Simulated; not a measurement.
The first iterations of a band of GeH₄O (6 atoms, charge 0, multiplicity 1).

Theory: RKS PBE0-D4/def2-mTZVP.

* movable images: 7
* climbing image: yes
* spring: 5.0 eV/Å²
* optimiser: quadratic models (default)
* start path: through a guess of the saddle point
* force threshold: 0.05 eV/Å
* iteration limit: 60
* end points: relaxed

Image 0:

```xyz
6
Properties=species:S:1:pos:R:3
Ge 0.317 -0.018 0.052
O 0.660 -0.113 1.803
H -0.138 -0.174 2.339
H 1.702 0.054 -0.599
H -0.515 1.242 -0.261
H -0.453 -1.273 -0.408
```

Image 8:

```xyz
6
Properties=species:S:1:pos:R:3
Ge 0.036 0.293 -0.788
O 1.058 0.160 1.201
H 0.417 -0.270 1.783
H 1.787 -0.467 1.110
H -1.085 1.114 0.001
H -0.639 -1.110 -0.380
```

| iteration | highest image above the first end (eV) | largest band force component (eV/Å) |
| --- | --- | --- |
| 1 | 4.630 | 4.514 |
| 2 | 3.169 | 2.441 |
| 3 | 2.527 | 1.148 |

Question: Does the band converge within its limit, and where does its top end?

Answer: The forces met the threshold. It ended after 11 iterations with the highest image 2.621 eV above the first end. Beside the main top the profile has a ripple of under 15 meV (maxima at images 1, 5), which may be a very shallow well or noise. Neighbouring images differ by up to 1.3 eV, so the band resolves the path poorly. A vibrational analysis at the climbing image gives one clearly imaginary mode, 1500i cm⁻¹: a first-order saddle point. The orbitals stay closed-shell, which can raise the energy where a bond breaks towards radicals; this wasn't checked here.

The run took 2.3 min on 1 thread of Intel(R) Xeon(R) CPU @ 2.60GHz (Ice Lake), on a shared host, peak memory 0.16 GiB.
